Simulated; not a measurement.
CH6BNSi (`N=CB[SiH3]`), 10 atoms. The species carries charge 0 and has multiplicity 1. All runs use 2 threads of an Arm Neoverse N1 on a shared host. Correlated methods freeze the cores.

(1) How many basis functions does each run have, and how long does it take? RKS PBE0-D4/def2-TZVP frequencies; RKS ωB97M-V/def2-SVP energy; RKS PBE0-D4/def2-QZVPP energy; RKS BLYP-D4/def2-TZVPP energy; RHF-MP2/def2-QZVPP energy; RKS ωB97M-V/def2-QZVPP energy; RKS PBE0-D4/def2-SVP energy; RHF-CCSD(T)/def2-TZVPP energy; direct RPA on PBE orbitals/def2-TZVPP energy; RKS PBE0-D4/def2-TZVP relaxation (23 steps); RHF-CCSD(T)/def2-SVP energy; RKS PBE0-D4/def2-TZVPP energy. (Best estimate.)

Results:

(1) The program gave: Other jobs shared the machine, so times are rough.

```tsv
level	job	functions	wall time	peak host memory (GiB)
RKS PBE0-D4/def2-SVP	energy	90	2.3 s	0.39
RKS BLYP-D4/def2-TZVPP	energy	219	4.6 s	0.23
RKS PBE0-D4/def2-TZVPP	energy	219	5.5 s	0.4
RHF-CCSD(T)/def2-SVP	energy	90	8 s	0.39
RKS ωB97M-V/def2-SVP	energy	90	9 s	0.39
direct RPA on PBE orbitals/def2-TZVPP	energy	219	11 s	0.42
RKS PBE0-D4/def2-QZVPP	energy	421	18 s	1
RKS ωB97M-V/def2-QZVPP	energy	421	40 s	1.3
RHF-MP2/def2-QZVPP	energy	421	45 s	2
RKS PBE0-D4/def2-TZVP	relaxation (23 steps)	166	2.4 min	0.38
RHF-CCSD(T)/def2-TZVPP	energy	219	2.6 min	3.3
RKS PBE0-D4/def2-TZVP	frequencies	166	4 min	0.39
```
